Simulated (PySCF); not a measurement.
C₄H₇, charge +1, singlet, at a GFN2-xTB geometry (a state made from the parent by changing its charge), with bond 9-4 at 1.4 times its length.

PySCF was given this input:
```python
from pyscf import gto, scf, mcscf
import numpy

mol = gto.M(
    atom='''
C    -0.35493968    1.29007676   -0.47544241
C     0.03659570    0.04120698   -0.01443923
C     1.39977355   -0.21209887    0.03695340
C    -0.95530183   -0.98310075    0.40398788
H    -1.40218545    1.56212367   -0.53743069
H     0.36498769    2.03692771   -0.78526221
H     1.77952494   -1.16323457    0.39200806
H     2.13119640    0.52498764   -0.26927199
H    -2.28386288   -0.35270466    0.79074988
H    -1.14196684   -1.66945538   -0.42338939
H    -0.58404923   -1.57503597    1.23674192
''',
    basis='sto-3g',
    charge=1,
    verbose=4,
)

mf = scf.RHF(mol)
mf.kernel()
mc = mcscf.CASSCF(mf, 6, 4)
mc.fix_spin_(ss=0.0)
mc = mc.newton()
mc.kernel()
occ = numpy.linalg.eigvalsh(mc.fcisolver.make_rdm1(mc.ci, mc.ncas, mc.nelecas))[::-1]
ss = mc.fcisolver.spin_square(mc.ci, mc.ncas, mc.nelecas)[0]
print('natural occupations', occ.round(4), ' <S^2>', round(ss, 4))
```

### Question
Give the number of basis functions at the level CASSCF(4,6)/STO-3G in PySCF.

### Answer
27

### Question
What nuclear repulsion energy does CASSCF(4,6)/STO-3G give?

### Answer
111.7663 Eh

### Question
Estimate the total energy that CASSCF(4,6)/STO-3G returns for this input.

### Answer
-153.385435 Ha

### Question
What is the computed natural occupations of the active orbitals (CASSCF(4,6)/STO-3G)?

### Answer
1.92, 1.87, 0.10, 0.08, 0.02, 0.00

### Question
What SCF-reference HOMO-LUMO gap does CASSCF(4,6)/STO-3G give?

### Answer
11.20 eV

### Question
Give the SCF-reference HOMO energy at the level CASSCF(4,6)/STO-3G.

### Answer
-15.58 eV
